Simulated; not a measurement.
Values are calculated unless marked as measured or tabulated.
Species: the nobelium ion No5+. Configuration: [Rn] 5f11.

Level of theory: scalar-relativistic Kohn-Sham, SCAN, spin-polarised, spherical densities, finite nucleus; open shells are filled with parallel spins first (spin-orbit coupling, left out, can overturn this in heavy ions); meta-GGA in the generalised Kohn-Sham scheme; Fermi nuclear charge, rms radius 5.9 fm (estimated from 0.836 A^(1/3) + 0.57 fm) (a radial shooting solver on a logarithmic mesh with Libxc functionals).

Energy parts (eV):
part                       energy
total                  -994340.22
kinetic                1228946.73
electron-nucleus      -2565738.96
Hartree                 357970.33
exchange-correlation    -15518.32

Orbitals (lengths in bohr, moments of r in powers of bohr; <r^-3> diverges for s and p1/2; r(max) is where P^2 peaks; r(90%) holds 90 % of the orbital's charge):
orbital,occ.,eigenvalue (eV),r(max),<r^-3>,r(90%)
1s up,1,-150159.7,0.006631,-,0.0218
1s down,1,-150159.7,0.006631,-,0.0218
2s up,1,-29354.00,0.04081,-,0.0765
2s down,1,-29353.96,0.04081,-,0.0765
2p up,3,-23375.97,0.03612,74770,0.0770
2p down,3,-23375.93,0.03612,74770,0.0770
3s up,1,-7715.594,0.1165,-,0.186
3s down,1,-7715.155,0.1165,-,0.186
3p up,3,-6089.365,0.1220,18920,0.199
3p down,3,-6088.843,0.1220,18920,0.199
3d up,5,-4895.568,0.1005,1883,0.188
3d down,5,-4895.081,0.1005,1884,0.188
4s up,1,-2137.522,0.2584,-,0.386
4s down,1,-2137.157,0.2584,-,0.386
4p up,3,-1607.430,0.2812,5254,0.426
4p down,3,-1607.120,0.2812,5253,0.426
4d up,5,-1150.297,0.2837,487.0,0.450
4d down,5,-1149.913,0.2837,486.9,0.450
4f up,7,-695.5432,0.2423,112.7,0.451
4f down,7,-694.9150,0.2423,112.7,0.451
5s up,1,-549.6566,0.5239,-,0.768
5s down,1,-547.5705,0.5235,-,0.767
5p up,3,-379.1760,0.5888,1372,0.877
5p down,3,-376.5512,0.5879,1379,0.877
5d up,5,-220.0793,0.6525,109.4,1.02
5d down,5,-217.3572,0.6514,109.5,1.03
5f up,7,-73.7270,0.7680,15.38,1.46
5f down,4,-71.4501,0.7719,15.19,1.47
6s up,1,-128.0443,1.082,-,1.65
6s down,1,-127.1869,1.082,-,1.66
6p up,3,-86.0756,1.296,236.4,2.03
6p down,3,-85.3750,1.301,235.9,2.03

The highest occupied level is 5f down at -71.450 eV. Summed over all electrons, <r^2> = 40.82 bohr^2, which gives a Langevin (diamagnetic) susceptibility term of -32.3 x 10^-6 cm^3/mol. Spin moment in Bohr magnetons: 3. For comparison, the ionisation energy in NIST's Atomic Spectra Database is 74 eV (theoretical). In exact Kohn-Sham theory the highest level is minus the ionisation energy, but local and semilocal functionals leave it too shallow, through self-interaction and a potential that decays too fast; potentials with the right tail come closer.

Timing: the run behind this needed 0.39 s of wall time on one thread (processor not recorded).
